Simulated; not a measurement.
Er II, 67 electrons, occupied as [Kr] 4d10 4f12 5s2 5p5 6s1 5d1 (not the ground configuration). Calculated with a radial shooting solver on a logarithmic mesh with Libxc functionals: scalar-relativistic Kohn-Sham, LDA (Slater exchange, VWN5 correlation), spin-polarised, spherical densities, finite nucleus; open shells are filled with parallel spins first (spin-orbit coupling, left out, can overturn this in heavy ions); Fermi nuclear charge, rms radius 5.2516 fm.

Normalised radial functions P(r) = r R(r), r in bohr:

r          4f up
0.001589  0.0000
0.002154  0.0000
0.002919  0.0000
0.003988  0.0000
0.005404  0.0000
0.007324  0.0000
0.009926  0.0000
0.01356   0.0001
0.01838   0.0004
0.02491   0.0012
0.03403   0.0037
0.04612   0.0102
0.0625    0.0268
0.08471   0.0657
0.1157    0.1504
0.1568    0.3026
0.2126    0.5359
0.2904    0.8241
0.3935    1.0534
0.5334    1.1214
0.7228    1.0040
0.9875    0.7647
1.338     0.5098
1.814     0.2973
2.478     0.1474
3.358     0.0623
4.551     0.0203
6.168     0.0045
8.427     0.0005
11.42     0.0000

4f up: eigenvalue -13.812 eV, 0 radial nodes, <r> = 0.810 bohr, 90 % of the charge inside 1.41 bohr.

The calculation behind this took 0.4 s of wall time on one thread (processor not recorded).
